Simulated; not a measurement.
All-electron atom: I2+ in [Kr] 4d10 5s2 5p3 (the NIST ground configuration).

All-electron calculation, Dirac Kohn-Sham, PBE, spin-unpolarised, spherical densities, point nucleus; open shells fill j = l - 1/2 first. Program: a radial shooting solver on a logarithmic mesh with Libxc functionals.

Energy parts (eV):
total: -193688.793
kinetic: 205314.897
electron-nucleus: -469735.563
Hartree: 75656.582
exchange-correlation: -4924.709

Orbitals (lengths in bohr, moments of r in powers of bohr; r(90%) holds 90 % of the orbital's charge):
orbital  occ.  eigenvalue (eV)  r(90%)      <r>     <r^2>      <r^4>
1s1/2       2        -32981.20  0.0490  0.02722  0.001005  2.642e-06
2s1/2       2        -5111.060   0.181   0.1167   0.01613  0.0004492
2p1/2       2        -4796.499   0.162  0.09846   0.01193  0.0002869
2p3/2       4        -4497.758   0.169   0.1041   0.01322  0.0003443
3s1/2       2        -1047.735   0.462   0.3138    0.1127    0.01933
3p1/2       2        -917.7228   0.457   0.3040    0.1074    0.01844
3p3/2       4        -861.5017   0.473   0.3155    0.1155    0.02122
3d3/2       4        -632.5372   0.450   0.2865   0.09722    0.01730
3d5/2       6        -620.7157   0.455   0.2901   0.09956    0.01808
4s1/2       2        -200.5072    1.07   0.7398    0.6185     0.5633
4p1/2       2        -155.1381    1.13   0.7725    0.6802     0.7042
4p3/2       4        -144.1856    1.17   0.8006    0.7304     0.8129
4d3/2       4         -71.2583    1.39   0.9122    0.9735      1.619
4d5/2       6         -69.5382    1.41   0.9235    0.9977      1.702
5s1/2       2         -35.7959    2.71    1.878     3.964      23.29
5p1/2       2         -25.2080    3.15    2.158     5.265      42.31
5p3/2       1         -23.9232    3.27    2.238     5.660      48.79
6s1/2       0         -10.9166    6.16    4.356     21.15      630.1

The highest occupied level is 5p3/2 at -23.923 eV. For comparison, the ionisation energy in NIST's Atomic Spectra Database is 29.57 eV (measured). In exact Kohn-Sham theory the highest level is minus the ionisation energy, but local and semilocal functionals leave it too shallow, through self-interaction and a potential that decays too fast; potentials with the right tail come closer. Summed over all electrons, <r^2> = 41.52 bohr^2, which gives a Langevin (diamagnetic) susceptibility term of -32.9 x 10^-6 cm^3/mol. The density falls to 0.001 e/bohr^3 at r = 3.90 bohr.

Beside tabulated values, note that spin-unpolarised runs miss the spin-polarisation part of the exchange energy of open shells.

The run behind this took 0.14 s of wall time on one thread (processor not recorded).
